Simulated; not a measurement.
The numbers below are computed, except where a source is named.
Fm27+, 73 electrons, occupied as [Xe] 4f14 5d5. Code: a radial shooting solver on a logarithmic mesh with Libxc functionals. Model: Dirac Kohn-Sham, BLYP, spin-unpolarised, spherical densities, finite nucleus; open shells fill j = l - 1/2 first; Fermi nuclear charge, rms radius 5.89 fm (estimated from 0.836 A^(1/3) + 0.57 fm).

Radial electron density D(r) = 4 pi r^2 rho(r):

r (bohr),D(r) (e/bohr)
0.0005739,18.29
0.0007472,25.62
0.000973,35.40
0.001267,48.13
0.00165,64.19
0.002148,83.54
0.002797,105.4
0.003642,127.9
0.004743,147.8
0.006176,160.8
0.008042,163.2
0.01047,155.4
0.01363,144.3
0.01775,143.0
0.02312,160.5
0.0301,187.6
0.0392,196.8
0.05104,176.4
0.06646,160.6
0.08654,181.5
0.1127,192.4
0.1479,148.0
0.1926,125.5
0.2508,143.6
0.3266,113.4
0.4252,60.76
0.5537,41.10
0.721,23.83
0.9388,6.146
1.222,0.5495
1.592,0.01372

D(r) has 4 maxima, at r = 0.00748, 0.0371, 0.105, 0.255 bohr, and minima at 0.0160, 0.0654, 0.185 bohr, inside which lie 2.12, 10.78, 30.32 electrons.

The calculation behind this took 0.13 s (wall time) on one thread (processor not recorded).
